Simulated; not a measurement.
## Telling isomers of HIOSi apart by their spectra

These gas-phase data were calculated for one isomer of HIOSi at B3LYP-D3(BJ)/def2-SVP (harmonic, unscaled wavenumbers; equilibrium rotational constants with average atomic masses):

```
rotational constants            : 19.56, 1.983, 1.8 GHz
all wavenumbers above 1500 cm⁻¹ : 3799
dipole moment                   : 1.04 D (PBE0/def2-TZVPD)
```

Candidates:

(1) `O[Si]I`, a singlet
(2) `O=[SiH]I`, a singlet

Problem. Which candidate do the data belong to?

Solution. Candidate (1). The band at 3799 cm⁻¹ lies where the O–H stretch is expected; (2) has no mode between 3300 and 4000 cm⁻¹.

The same quantities for all candidates:

```tsv
	rotational constants (GHz)	wavenumbers above 1500 cm⁻¹	dipole (D)	E above the lowest, B3LYP-D3(BJ)/def2-SVP (kcal/mol)
(1)	19.56, 1.983, 1.8	3799	1.04	0.0
(2)	33.22, 1.868, 1.769	2245	3.58	17.6
```

Each candidate is one conformer. Atoms past krypton carry core potentials. Programs: an electronic-structure code.

Run times: 6 timed runs behind this (inputs of 4 atoms) took 11 to 99 s of wall time each (median 43 s), on one thread of Intel Xeon at 2.5 GHz (Skylake/Cascade Lake). The hosts were shared, and the program was a development build.
